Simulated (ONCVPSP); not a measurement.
Scattering properties, ONCV potential for bismuth (Bi)

- Element: Bi (Z = 83)
- Generator: ONCVPSP 4.0.1
- Type: optimised norm-conserving Vanderbilt (ONCV)
- Functional: PBE
- Relativity: fully relativistic
- Frozen core: [Kr] 4d10 4f14
- Valence charge: 23
- Reference configuration: 5s2 5p6 5d10 6s2 6p3
- Partial waves: 5s+6s: rc 1.35 bohr, ncon 3, nbas 7, qcut 8.4 1/bohr, 2 projectors; 5p+6p: rc 1.40 bohr, ncon 5, nbas 9, qcut 10.2 1/bohr, 2 projectors; 5d: rc 1.65 bohr, ncon 4, nbas 9, qcut 8.4 1/bohr, 2 projectors, debl 2.9 Ha; f scattering state at 0.37 Ha: rc 1.35 bohr, ncon 3, nbas 6, qcut 9 1/bohr, 2 projectors, debl 2.5 Ha
- Local potential: polynomial inside 1.30 bohr (lpopt 5, dvloc0 1 Ha)
- Core correction: Teter function fitted to the true core (icmod 2), fcfact 0.5

Open shells are filled in proportion to 2j + 1.

The phase is arctan(r·R′/R) of the radial function R(r), unwrapped; energies in Ha, scanned from -7 to 5 Ha. A pole is an energy at which the radial function vanishes at the test radius. The pseudo phase is shifted by a multiple of π to meet the all-electron one at the reference energy, and phase errors are pseudo minus all-electron; the curves can meet again beyond the range given. Levels narrower than the energy grid can be missing from the lists of poles.

| channel | radius (bohr) | reference energy (Ha) | poles, all-electron | poles, pseudo | unbroken range about the reference energy with phases within 0.05 rad | phase error 1 Ha above the reference energy (rad) |
| --- | --- | --- | --- | --- | --- | --- |
| s | 1.37 | -0.53 | -5.17 | -5.14 | -6.4 to 1.4 | +0.009 |
| p3/2 | 1.42 | -0.15 | -2.24 | -2.24 | the whole range | -0.000 |
| p1/2 | 1.42 | -0.22 | -3.52 | -3.52 | the whole range | -0.000 |
| d5/2 | 1.68 | -0.95 | -0.09 | -0.09 | the whole range | +0.000 |
| d3/2 | 1.68 | -1.06 | -0.29 | -0.29 | the whole range | -0.000 |
| f7/2 | 1.37 | 0.37 | -5.46 | none | above -5.2 | -0.000 |
| f5/2 | 1.37 | 0.37 | -5.67 | none | above -5.4 | -0.000 |

Note: ghosts flagged at negative energy: s at -287.1 eV; no localised positive-energy state flagged. A true bound ghost makes a file unfit for plane-wave use.

Phases in the f7/2 channel:

| E (Ha) | all-electron | pseudo |
| --- | --- | --- |
| -6.96 | 1.328 | -1.800 |
| -6.64 | 1.318 | -1.807 |
| -6.32 | 1.305 | -1.813 |
| -6.00 | 1.282 | -1.820 |
| -5.68 | 1.193 | -1.828 |
| -5.36 | -1.736 | -1.837 |
| -5.04 | -1.812 | -1.846 |
| -4.72 | -1.836 | -1.856 |
| -4.40 | -1.853 | -1.868 |
| -4.08 | -1.870 | -1.880 |
| -3.76 | -1.886 | -1.895 |
| -3.44 | -1.904 | -1.911 |
| -3.12 | -1.924 | -1.929 |
| -2.80 | -1.946 | -1.950 |
| -2.48 | -1.972 | -1.975 |
| -2.16 | -2.002 | -2.005 |
| -1.84 | -2.038 | -2.040 |
| -1.52 | -2.081 | -2.083 |
| -1.20 | -2.136 | -2.137 |
| -0.88 | -2.205 | -2.206 |
| -0.56 | -2.296 | -2.297 |
| -0.24 | -2.418 | -2.419 |
| 0.08 | -2.587 | -2.587 |
| 0.40 | -2.816 | -2.816 |
| 0.72 | -3.110 | -3.111 |
| 1.04 | -3.436 | -3.437 |
| 1.36 | -3.734 | -3.735 |
| 1.68 | -3.968 | -3.969 |
| 2.00 | -4.141 | -4.141 |
| 2.32 | -4.266 | -4.266 |
| 2.64 | -4.360 | -4.360 |
| 2.96 | -4.433 | -4.433 |
| 3.28 | -4.490 | -4.490 |
| 3.60 | -4.536 | -4.537 |
| 3.92 | -4.575 | -4.576 |
| 4.24 | -4.609 | -4.610 |
| 4.56 | -4.638 | -4.640 |
| 4.88 | -4.664 | -4.668 |

Cost: the ONCVPSP run behind this took 6.5 s (wall time) on one thread (processor not recorded).
